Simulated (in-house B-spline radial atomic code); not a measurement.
Orbital energies and mean radii along the 112-electron series, configuration [Rn] 5f14 6d10 7s2. The effective charge is n√(-2ε), a non-relativistic measure. Computed with a radial B-spline atomic code at the basis-set limit: Dirac-Hartree-Fock, average of the configuration, finite nuclei.

For ions that NIST doesn't list, the configuration is carried over from the isoelectronic series.

```tsv
ion	Z	energy of 5f5/2 (Eh)	mean radius of 5f5/2 (bohr)	energy of 5f7/2 (Eh)	mean radius of 5f7/2 (bohr)	effective charge of 5f5/2
Cn	112	-3.335	0.70266	-3.0925	0.71901	12.913
Fl2+	114	?	?	?	?	?
Mc3+	115	?	?	?	?	?
Lv4+	116	-6.8099	0.63474	-6.4869	0.64914	18.452
Ts5+	117	-7.8369	0.62002	-7.4912	0.63404	19.795
Og6+	118	-8.9186	0.60605	-8.5491	0.61973	21.117
```

Question: Fill in the row of Fl2+.

Answer: energy of 5f5/2 (Eh): -4.9334; mean radius of 5f5/2 (bohr): 0.66673; energy of 5f7/2 (Eh): -4.6528; mean radius of 5f7/2 (bohr): 0.68202; effective charge of 5f5/2: 15.706.

Question: Fill in the row of Mc3+.

Answer: energy of 5f5/2 (Eh): -5.8406; mean radius of 5f5/2 (bohr): 0.65028; energy of 5f7/2 (Eh): -5.5393; mean radius of 5f7/2 (bohr): 0.66511; effective charge of 5f5/2: 17.089.

Question: How does the screening of 5f5/2 change?

Answer: Z less the effective charge goes from 99.09 at Z = 112 to 96.88 at Z = 118.

Timing: 6 timed runs behind this took 1.9 to 2.6 s of wall time each (median 2.1 s), on one thread (processor not recorded).
